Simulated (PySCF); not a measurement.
NICS in isomers of [C7H6F3O]+.

Probes without a nucleus sit at each ring's centroid and 1 Å off its mean plane on both sides; NICS is minus the shielding there, NICSzz its component along the normal. Level: GIAO PBE0/pcSseg-1 (PySCF, non-relativistic, gas phase) on the GFN2-xTB geometries, one conformer each. Atom numbers follow the mapped SMILES.

Question: Order these rings by mean NICS(1)zz, lowest (most negative) first (ppm).
A. ring C6–C7–C8–C9–C10–C11 in `[F:1][C:2]([F:3])([F:4])[O:5][C:6]1=[CH:7][CH+:8][CH2:9][CH:10]=[CH:11]1` (charge +1)
B. ring C2–C3–C4–C5–C6–O11 in `[CH3:1][c:2]1[cH:3][cH:4][cH:5][c:6]([C:7]([F:8])([F:9])[F:10])[o+:11]1` (charge +1)
C. ring C2–C3–O4–C5–C6–C11 in `[CH3:1][c:2]1[cH:3][o+:4][cH:5][c:6]([C:7]([F:8])([F:9])[F:10])[cH:11]1` (charge +1)
D. ring C6–C7–C8–C9–C10–C11 in `[F:1][C:2]([F:3])([F:4])[O:5][C:6]1=[CH:7][CH:8]=[CH:9][CH2:10][CH+:11]1` (charge +1)

Answer: C (-23.6), B (-22.1), D (-15.5), A (-11.3).

```tsv
SMILES	ring	NICS(0)	NICS(1)	NICS(1)zz	HOMA	rms pucker (Å)	ring atoms with four or more neighbours
Cc1c[o+]cc(C(F)(F)F)c1	6-membered ring with O; formal bonds all aromatic	-6.7	-10.1	-23.6	0.90	0.00	0
Cc1cccc(C(F)(F)F)[o+]1	6-membered ring with O; formal bonds all aromatic	-6.1	-9.6	-22.1	0.82	0.00	0
FC(F)(F)OC1=CC=CC[CH+]1	6-membered carbocycle; formal bonds 2 double, 4 single	-2.5	-7.0	-15.5	–	0.00	1
FC(F)(F)OC1=C[CH+]CC=C1	6-membered carbocycle; formal bonds 2 double, 4 single	-0.9	-5.6	-11.3	–	0.00	1
```

NICS(0) gives the same order. The isotropic NICS(1) gives the same order. HOMA uses Krygowski's 1993 parameters; it is left out where a ring has a four-coordinate atom, a triple bond, no multiple bond or a kind of bond without parameters. NICS(1) and NICS(1)zz are means over the two faces.

Cost: 4 timed runs behind this (PBE0/pcSseg-1 NMR shielding; inputs of 17 atoms) needed 41 s to 2.4 min of wall time each, on one thread of AMD EPYC or Arm Neoverse V1 (where recorded). Some hosts were shared with other jobs, which can slow a run.
